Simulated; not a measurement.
Reactions of C2H5BO3, SMILES `C=COB(O)O`.

Isolated molecules relaxed with PBE0-D4/def2-TZVP; ΔE leaves out vibrations. CBS: MP2 limit from def2 TZ/QZ plus the TZ coupled-cluster correction, frozen cores. This one scheme is used for every species, atoms too. No spin–orbit coupling; open shells (•) take unrestricted orbitals. Spin–orbit coupling would lower the free atoms: a little for B, C, O. Bonds to Se are less sure, by a few kJ/mol each and by 10 to 20 or more in all where they break to atoms, as the def2 sets lack core-valence functions. Scalar relativity is left out up to krypton. Each species was taken in one conformer, which may not be the lowest.

Task: Order these by ΔE at CCSD(T)/CBS, lowest first. (Best estimate.)
A. `C=COB(O)O` + `FCCCCl` → `C=COB(O)Cl` + `OCCCF`
B. `C=COB(O)O` + HCl → `C=COB(O)Cl` + H₂O
C. `C=COB(O)O` → B• + 2 C• + 5 H• + 3 O•
D. `C=COB(O)O` + `O[SiH2][SeH]` → `C=C[Se][SiH2]O` + `OB(O)O`
E. `C=COB(O)O` + `BNCO` → `BNCOC=C` + `OB(O)O`
F. `C=COB(O)O` + H₂ → `C=COBO` + H₂O

Result: D (-7.5 kcal/mol), E (-3.3 kcal/mol), B (+9.5 kcal/mol), A (+17.5 kcal/mol), F (+25.8 kcal/mol), C (+1167.0 kcal/mol).

Largest T1 diagnostic: 0.014, for B•.

Wall-clock times of runs on species here (2 to 14 atoms): PBE0-D4/def2-TZVP relaxation (13 runs), 0.15 to 47 s each; PBE0-D4/def2-TZVP vibrational analysis (7 runs), 0.15 s to 2.6 min each. They ran on 2 to 4 threads of various AMD EPYC, Arm Neoverse and Intel Xeon processors (where recorded). Some hosts were shared, so the times are rough. The program was a development build.
